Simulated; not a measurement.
Reactions of `C[Si](S)(Cl)Cl`.

Program: an electronic-structure code. Geometries: PBE0-D4/def2-TZVP. ΔE: electronic, gas phase. CCSD(T)/CBS adds triple-zeta CCSD(T) − MP2 to the extrapolated MP2 energy (def2 sets, frozen cores). This one scheme is used for every species. Functionals use def2-TZVPP. B3LYP here is the variant with VWN-RPA as its local correlation; programs differ in this. def2 core potentials past Kr. For Au outer-core shells are correlated without core-valence functions, which leaves a few kJ/mol of doubt a bond. One conformer a species, not always the lowest.

```json
{"reaction": "`C[Si](S)(Cl)Cl` + `[SH][Au]` → `S[SiH](Cl)Cl` + `C[S][Au]`", "B3LYP-D4 (kcal/mol)": "16.7"}
{"reaction": "`C[Si](S)(Cl)Cl` + CH₄ → `C[Si](C)(Cl)Cl` + H₂S", "B3LYP-D4 (kcal/mol)": "13.5"}
{"reaction": "`C[Si](S)(Cl)Cl` + `N[SiH](N)[SiH3]` → `C[Si](N)(Cl)Cl` + `N[SiH]([SiH3])S`", "B3LYP-D4 (kcal/mol)": "-3.7"}
{"reaction": "`C[Si](S)(Cl)Cl` + `NC[SiH3]` → `C[Si]([SiH3])(Cl)Cl` + `NCS`", "B3LYP-D4 (kcal/mol)": "22.1"}
{"reaction": "`C[Si](S)(Cl)Cl` + `CCSCc1ccccc1` → `C[Si](Cl)(Cl)c1ccccc1` + `CCSCS`", "B3LYP-D4 (kcal/mol)": "19.1"}
```

**Question.** Give the CCSD(T)/CBS values in the same order. (An estimate is asked.)

**Answer.** Computed: 17.2, 13.0, -3.5, 23.0, 19.2 kcal/mol.

Largest T1 diagnostic: 0.025, for `[SH][Au]`, so its coupled-cluster energy is less sure.

Wall times of runs on species here (3 to 22 atoms): PBE0-D4/def2-TZVPP single point (16 runs), 0.25 to 6 s each on 2 to 6 threads, plus one NVIDIA H100 GPU for 2 of the runs; PBE0-D4/def2-TZVP vibrational analysis (13 runs), 1.7 s to 3.4 min each on 2 to 4 threads. They ran on various AMD EPYC, Arm Neoverse and Intel Xeon processors (where recorded). Some hosts and some GPUs were shared with other jobs. The program was a development build.
